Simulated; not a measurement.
```yaml
crystal:
  periodic: [false, false, false]
  atoms:
    - {symbol: Cr, position_ang: [0.001048, 0.031606, 0.066358]}
    - {symbol: N, position_ang: [-0.008791, 0.231926, 1.946081]}
    - {symbol: O, position_ang: [-0.034654, -0.473108, 2.940583]}
    - {symbol: C, position_ang: [0.006009, 0.038309, -2.044806]}
    - {symbol: N, position_ang: [0.007927, 0.021517, -3.231648]}
    - {symbol: C, position_ang: [2.084842, 0.004196, -0.026451]}
    - {symbol: N, position_ang: [3.272171, -0.008174, -0.035703]}
    - {symbol: C, position_ang: [-2.081472, -0.012326, -0.037687]}
    - {symbol: N, position_ang: [-3.268574, -0.034588, -0.052126]}
    - {symbol: C, position_ang: [-0.005177, 2.156428, 0.017959]}
    - {symbol: N, position_ang: [-0.008820, 3.342656, 0.033629]}
    - {symbol: C, position_ang: [0.013436, -2.057292, 0.174940]}
    - {symbol: N, position_ang: [0.022046, -3.241149, 0.248871]}
basis:
  gaussian: {orbitals: def2-TZVPD, initial_orbitals: start.molden}
total_charge: -3
magnetization: {spin_polarized: true, initial_magnetization: 3}
hamiltonian: {xc: pbe0, dispersion: d4}
scf: {omitted_lower_state_checks: [starts]}
output: {orbitals: {seedname: orbitals}}
```

The file start.molden holds the orbitals of an earlier run on this structure, at another level or in another basis.

```sh
$ dft run in.yaml --threads 6 --pin off --events-out ev --progress --plain --max-ram 7833MiB
```

Does this run fit into the memory that it is given?

No. It has 495 basis functions, and the program plans for 8.11 GiB where 7.64 GiB are given.

The PBE0-D4/def2-TZVPD single point behind this (13 atoms in its input) lasted 7 s of wall time on 6 threads of Intel Xeon at 2.7 GHz. The host was shared, and the program was a development build.
